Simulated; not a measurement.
Isomers of CH5NZn, relaxed with PBE0-D4/def2-TZVP; electronic energies, one conformer each and not always the lowest. Functionals use def2-TZVPP; CBS adds triple-zeta CCSD(T) − MP2 to the MP2 limit of def2-TZVPP and def2-QZVPP.

Scalar relativity is left out up to krypton.

Question: Order them by energy at frozen-core CCSD(T)/CBS, lowest first. (Best estimate.)
A. `[CH3][Zn][NH2]`
B. `C[NH][ZnH]`
C. `N[CH2][ZnH]`

Answer: A (0.0 kcal/mol), B (19.2 kcal/mol), C (31.3 kcal/mol).

Question: How do PBE-D4, B2PLYP, B3LYP, PBE0-D4 place them (kcal/mol, against `[CH3][Zn][NH2]`)? (An estimate is asked.)

Answer: The calculation gave: 
```json
{"isomer": "`N[CH2][ZnH]`", "PBE-D4": "28.3", "B2PLYP": "30.6", "B3LYP": "29.2", "PBE0-D4": "28.3"}
{"isomer": "`C[NH][ZnH]`", "PBE-D4": "17.4", "B2PLYP": "18.0", "B3LYP": "17.3", "PBE0-D4": "17.2"}
```

B3LYP here is the variant with VWN-RPA as its local correlation; programs differ in this.

Wall-clock times of runs on species here: PBE0-D4/def2-TZVP vibrational analysis (3 runs), 43 s to 1.8 min each. They ran on 2 to 4 threads of Arm Neoverse V2 or Intel Xeon Platinum 8581C. Shared hosts; development build.
